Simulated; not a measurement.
Molecular dynamics of ClH5OSn

The input (input.yaml):

```yaml
crystal:
  periodic: [false, false, false]
  atoms:
    - { symbol: Sn, position_ang: [-0.433157, 0.705161, -0.518689] }
    - { symbol: Cl, position_ang: [0.753216, -2.123461, -0.712426] }
    - { symbol: H, position_ang: [-1.797053, -0.08521, -1.135313] }
    - { symbol: H, position_ang: [-0.872875, 2.147459, 0.315] }
    - { symbol: H, position_ang: [0.919854, 0.998529, -1.502283] }
    - { symbol: H, position_ang: [0.511, -1.311823, 0.577477] }
    - { symbol: O, position_ang: [0.117826, -0.363321, 1.209339] }
    - { symbol: H, position_ang: [0.801187, 0.032667, 1.766797] }
basis:
  gaussian: { orbitals: def2-SVP }
hamiltonian:
  xc: pbe0
  dispersion: d4
md:
  timestep: 0.5
  n_steps: 200
  ensemble: nve
  temperature: 300.0
  initial_velocities: maxwell_boltzmann
  seed: 6658
```

Launched with:

```bash
$ dft run input.yaml --threads 2 --pin off --max-ram 3072MiB --backend cpu --events-out ev --progress --plain --runs-dir out
```

It starts at the highest image of a converged band. Of that band: The profile has 2 maxima (images 3, 7) with wells between them (image 4): this band takes more than one step, which may be the mechanism or a detour left from its start path. A vibrational analysis at the climbing image gives one clearly imaginary mode, 302i cm⁻¹: a first-order saddle point.

Output, in part (step lines, the closing report, with atoms numbered from 0):

```
md step     0: t =     0.00 fs  T =   300.0 K  F+E_penalty+E_count = -20470.56627658 eV  E_kin = 0.232668 eV  conserved = -20470.33360859 eV  (24 SCF iters)
md step     1: t =     0.50 fs  T =   297.7 K  F+E_penalty+E_count = -20470.56451137 eV  E_kin = 0.230913 eV  conserved = -20470.33359869 eV  (24 SCF iters)
md step     2: t =     1.00 fs  T =   291.2 K  F+E_penalty+E_count = -20470.55940034 eV  E_kin = 0.225835 eV  conserved = -20470.33356539 eV  (24 SCF iters)
md step     3: t =     1.50 fs  T =   281.0 K  F+E_penalty+E_count = -20470.55148250 eV  E_kin = 0.217967 eV  conserved = -20470.33351508 eV  (24 SCF iters)
md step     4: t =     2.00 fs  T =   268.3 K  F+E_penalty+E_count = -20470.54156652 eV  E_kin = 0.208110 eV  conserved = -20470.33345657 eV  (23 SCF iters)
md step     5: t =     2.50 fs  T =   254.3 K  F+E_penalty+E_count = -20470.53059070 eV  E_kin = 0.197192 eV  conserved = -20470.33339874 eV  (25 SCF iters)
md step     6: t =     3.00 fs  T =   240.0 K  F+E_penalty+E_count = -20470.51948190 eV  E_kin = 0.186133 eV  conserved = -20470.33334852 eV  (25 SCF iters)
md step     7: t =     3.50 fs  T =   226.6 K  F+E_penalty+E_count = -20470.50904448 eV  E_kin = 0.175735 eV  conserved = -20470.33330993 eV  (26 SCF iters)
[... lines left out ...]
Total energy: -20470.57075722 eV, -752.2795998767 hartree
Atom 0 at    -0.483979     0.829853    -0.491225 Å, force    -0.088816    -0.296628     0.308707 eV/Å
Atom 1 at     0.927202    -2.593903    -0.747353 Å, force     0.033734     0.008847    -0.055755 eV/Å
Atom 2 at    -1.612724    -0.116882    -1.334122 Å, force    -0.060311    -0.031761     0.052323 eV/Å
Atom 3 at    -1.130078     2.223752     0.218840 Å, force    -0.194376     0.280763     0.074577 eV/Å
Atom 4 at     0.897228     1.174528    -1.371671 Å, force     0.409967     0.117409    -0.319022 eV/Å
Atom 5 at     0.808248    -1.771901     0.259418 Å, force    -0.111123     0.197736     0.255576 eV/Å
Atom 6 at     0.128272    -0.247167     1.105874 Å, force    -0.045353    -0.299964    -0.381268 eV/Å
Atom 7 at     0.299975     0.288606     1.885316 Å, force     0.056278     0.023598     0.064862 eV/Å
Dipole moment:    -0.165435     0.685796     0.155995 e Å
```

The steps, from the saved trajectory:

| time (fs) | T (K) | potential energy less start (eV) | conserved less start (meV/atom) |
| --- | --- | --- | --- |
| 0.0 | 300 | 0.000 | 0.00 |
| 3.0 | 240 | 0.047 | 0.03 |
| 6.0 | 191 | 0.085 | 0.04 |
| 9.0 | 189 | 0.086 | 0.01 |
| 12.0 | 134 | 0.129 | 0.04 |
| 15.0 | 132 | 0.131 | 0.03 |
| 18.0 | 137 | 0.127 | 0.02 |
| 21.0 | 111 | 0.147 | 0.04 |
| 24.0 | 158 | 0.110 | 0.02 |
| 27.0 | 186 | 0.088 | 0.02 |
| 30.0 | 178 | 0.095 | 0.04 |
| 33.0 | 228 | 0.056 | 0.01 |
| 36.0 | 221 | 0.061 | 0.03 |
| 39.0 | 210 | 0.071 | 0.04 |
| 42.0 | 257 | 0.033 | 0.01 |
| 45.0 | 242 | 0.045 | 0.03 |
| 48.0 | 224 | 0.059 | 0.03 |
| 51.0 | 241 | 0.046 | 0.01 |
| 54.0 | 200 | 0.078 | 0.04 |
| 57.0 | 199 | 0.079 | 0.04 |
| 60.0 | 239 | 0.048 | 0.02 |
| 63.0 | 245 | 0.043 | 0.04 |
| 66.0 | 302 | -0.001 | 0.02 |
| 69.0 | 336 | -0.028 | 0.01 |
| 72.0 | 312 | -0.009 | 0.04 |
| 75.0 | 322 | -0.017 | 0.02 |
| 78.0 | 290 | 0.008 | 0.02 |
| 81.0 | 226 | 0.058 | 0.04 |
| 84.0 | 207 | 0.072 | 0.02 |
| 87.0 | 168 | 0.103 | 0.04 |
| 90.0 | 166 | 0.104 | 0.04 |
| 93.0 | 222 | 0.061 | 0.02 |
| 96.0 | 265 | 0.028 | 0.02 |
| 99.0 | 293 | 0.005 | 0.03 |

All steps were run. The conserved energy stayed within 0.045 meV per atom of its start (net change 0.018 meV per atom), so the integration is sound. A run of 0.1 ps of so small a system gives no equilibrium averages. The orbitals stay closed-shell, which can raise the energy where a bond breaks towards radicals; this wasn't checked here.

The step under study would form Sn1–O7, Cl2–H6 and break Sn1–Cl2, H6–O7. These pairs go: Sn1–O7 2.11 → 2.02 Å, Cl2–H6 1.54 → 1.31 Å, Sn1–Cl2 3.07 → 3.71 Å, H6–O7 1.21 → 1.87 Å. In the last frame they stand as after the step (other bonds may differ from the relaxed reactants and products). It ends as ClH + H4OSn. Pairs count as bonded within 1.25 times the sum of covalent radii (0.12 Å more for H–H).

Last frame:

```xyz
8
Properties=species:S:1:pos:R:3
Sn -0.484 0.830 -0.491
Cl 0.927 -2.594 -0.747
H -1.613 -0.117 -1.334
H -1.130 2.224 0.219
H 0.897 1.175 -1.372
H 0.808 -1.772 0.259
O 0.128 -0.247 1.106
H 0.300 0.289 1.885
```

Run time: 6.2 min on 2 threads of Arm Neoverse V1, with other jobs on the host, peak memory 0.17 GiB.
